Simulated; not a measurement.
Born–Oppenheimer molecular dynamics of GeH3N (5 atoms, charge 0, multiplicity 1). It goes on from the last frame of an earlier run, with new velocities.

Computed with an electronic-structure code, RKS PBE/def2-SVP.

```json
{"ensemble": "NVT, Nosé–Hoover chain", "time step": "0.5 fs", "steps asked": "250", "set temperature": "500 K", "thermostat": "time constant 100 fs, chain length 3 (defaults)", "seed": "523107"}
```

First frame:

```xyz
5
Properties=species:S:1:pos:R:3
N -0.084 -0.602 0.110
Ge 1.003 0.863 0.263
H 0.220 -1.525 0.416
H -0.981 -0.663 -0.404
H 0.024 1.924 -0.460
```

Question: What does the run give?

Answer: All steps were run.

| Property | Result |
| --- | --- |
| steps done | 250 |
| time covered | 125 fs |
| mean temperature over the second half | 363 K |
| spread of the potential energy over the second half | 6.3 meV per atom |
| mean potential energy of the second half above the start | 21.8 meV per atom |

The conserved energy stayed within 0.51 meV per atom of its start (net change 0.36 meV per atom), so the integration is sound. The mean temperature of the second half is 27 % below the set value. A run of 0.12 ps of so small a system gives no equilibrium averages.

Question: What happens to the structure?

Answer: The same pairs are bonded in the first frame and the last. Pairs count as bonded within 1.25 times the sum of covalent radii (0.12 Å more for H–H). This is one draw of velocities; another would differ in detail.

Question: How do temperature and energy run in time?

Answer: 
```tsv
time (fs)	T (K)	potential energy less start (eV)	conserved less start (meV/atom)
0.0	500	0.000	0.00
4.0	286	0.083	0.10
8.0	213	0.113	0.34
12.0	185	0.125	0.45
16.0	124	0.149	0.39
20.0	434	0.028	0.07
24.0	424	0.033	0.10
28.0	372	0.054	0.15
32.0	269	0.096	0.21
36.0	122	0.155	0.38
40.0	133	0.152	0.46
44.0	323	0.079	0.30
48.0	491	0.015	0.04
52.0	388	0.058	0.11
56.0	329	0.084	0.25
60.0	102	0.175	0.38
64.0	254	0.117	0.32
68.0	382	0.071	0.26
72.0	374	0.078	0.27
76.0	421	0.064	0.20
80.0	273	0.125	0.22
84.0	265	0.131	0.31
88.0	336	0.108	0.29
92.0	393	0.091	0.22
96.0	363	0.108	0.30
100.0	435	0.087	0.35
104.0	341	0.130	0.35
108.0	308	0.147	0.24
112.0	421	0.110	0.23
116.0	313	0.157	0.30
120.0	534	0.077	0.21
124.0	454	0.120	0.45
```

Run time: 2.6 min on 1 thread of Arm Neoverse V2, with other jobs on the host, peak memory 0.085 GiB.
